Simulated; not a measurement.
Job for the program: U-B3LYP/cc-pV(T+d)Z on AlH6N (SMILES N.[AlH3]), a point of a bond scan (R = 2.032 Å). Files ending in .json are basis or fitting sets from the Basis Set Exchange.

Input:
```yaml
crystal:
  periodic: [false, false, false]
  atoms:
    - {symbol: Al, position_ang: [-0.64629367, -0.10850671, 0.47668646]}
    - {symbol: H, position_ang: [0.06707896, -0.81536488, 1.71784195]}
    - {symbol: H, position_ang: [-1.09282390, 1.41419768, 0.65274904]}
    - {symbol: H, position_ang: [-1.52516027, -1.02710612, -0.48912127]}
    - {symbol: N, position_ang: [1.00801484, 0.16923634, -0.74348094]}
    - {symbol: H, position_ang: [0.48575844, 1.07631422, -2.48506422]}
    - {symbol: H, position_ang: [1.44479821, -0.71874870, -0.97340799]}
    - {symbol: H, position_ang: [1.70493426, 0.75017962, -0.28634659]}
basis:
  gaussian:
    orbitals: cc-pV_T+d_Z.json
hamiltonian:
  xc: {name: B3LYP}
magnetization: {spin_polarized: true, initial_magnetization: 0}
```

The head of its log:

```
WARN dft: RAYON_NUM_THREADS=1 ignored (pool sized by the plan → 1); use --threads N
Functional definition: B3LYP
integrals: 0.05 GiB planned
846 factors; their error is unknown
mean field: 0.64 GiB planned
mean field evaluation 1: about -8172.2061 eV, gradient 4.4e1 eV
mean field evaluation 2: about -8144.6084 eV, gradient 7.5e1 eV
```

Task: Give the final energy of this run.

Result: -300.7039 hartree. Its determinant has ⟨S²⟩ = 0.44, a mixture of spin states.
